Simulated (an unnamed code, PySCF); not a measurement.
Molecule: disilicon carbide, CSi2 (charge 0, singlet). SMILES: [Si]=C=[Si]
Geometry: optimised at B3LYP-D3(BJ)/def2-TZVP (unnamed code).

Dipole moments at this geometry, in debye (magnitudes).

| level | program | dipole (D) |
|---|---|---|
| SVWN5/def2-TZVPD | unnamed code | 0.64 |
| BLYP/def2-TZVPD | unnamed code | 0.66 |
| PBE0/def2-TZVPD | PySCF | 0.71 |
| TPSSh/def2-TZVPD | PySCF | 0.61 |
| MN15/def2-TZVPD | PySCF | 0.78 |
| CCSD(T)/aug-cc-pV(D+d)Z | unnamed code | 0.68 |
